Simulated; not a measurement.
Reaction (redistribution): `C[O][Al]([F])[Br]` + `C[Si](F)(F)F` → `C[O][Al]([CH3])[F]` + `F[Si](F)(F)Br`

Program: an electronic-structure code. Geometries: PBE0-D4/def2-TZVP. ΔE: electronic, gas phase. CCSD(T)/CBS is the MP2 limit (def2-TZVPP, def2-QZVPP) plus CCSD(T) − MP2 in def2-TZVPP, frozen cores. DFT in def2-TZVPP. For Br outer-core shells are correlated without core-valence functions, which leaves a few kJ/mol of doubt a bond. Scalar relativity is left out up to krypton. One conformer a species, not always the lowest.

```
             level  ΔE (kcal/mol)  difference from CCSD(T)/CBS
            PBE-D4           18.1                         -2.1
        r2SCAN0-D4           20.6                          0.4
           ωB97M-V           19.4                         -0.8
               PBE           18.1                         -2.1
            revPBE           18.1                         -2.1
              PBE0           19.5                         -0.7
           LC-ωPBE           20.0                         -0.2
      MP2/def2-SVP           21.9                          1.7
SCS-MP2/def2-TZVPP           20.5                          0.3
    MP2/def2-QZVPP           20.2                          0.0
       CCSD(T)/CBS           20.2                            0
```

**Question.** What do rigid-rotor, harmonic-oscillator terms from PBE0-D4/def2-TZVP frequencies (298.15 K, 1 bar) make of the CCSD(T)/CBS value? (An estimate is asked.)

**Answer.** The program gave: ΔZPE = -0.8 kcal/mol, ΔH = +19.6 kcal/mol, ΔS = 11 J/(mol·K), ΔG = +18.8 kcal/mol. Modes under 50 cm⁻¹ make the entropy rough.

Largest T1 diagnostic among the species: 0.012.

From PBE to PBE0 (25 % exact exchange), in def2-TZVPP and without D4, ΔE moves by +1.4 kcal/mol. At CCSD(T), def2-SVP lies +1.5 kcal/mol from the extrapolated value and def2-TZVPP +0.3 kcal/mol. Leaving LDA and LC-ωPBE aside and taking each functional with its dispersion term where it has one, the values, not all of them listed here, spread over 3.0 kcal/mol, from revPBE-D4 to BHLYP-D4.

CCSD(T)/CBS has its own doubt, a few kJ/mol and more with outer-core shells, so smaller differences from it don't rank the levels.

Wall-clock times of runs on species here (5 to 11 atoms): LC-wPBE/def2-TZVPP single point, 1.8 s on 4 threads; PBE-D4/def2-TZVPP single point (4 runs), 1.6 to 3.7 s each on 2 to 4 threads; r2SCAN0-D4/def2-TZVPP single point (4 runs), 3 to 8 s each on 2 to 4 threads; B97M-V/def2-TZVPP single point (4 runs), 4.7 to 11 s each on 2 to 4 threads; PBE0-D4/def2-TZVP relaxation (4 runs), 15 to 46 s each on 2 to 4 threads; CCSD(T)/def2-TZVPP single point (4 runs), 39 s to 2.9 min each on 2 to 4 threads. The processor was Arm Neoverse V2 (where recorded). Some hosts were shared, and the program was a development build.
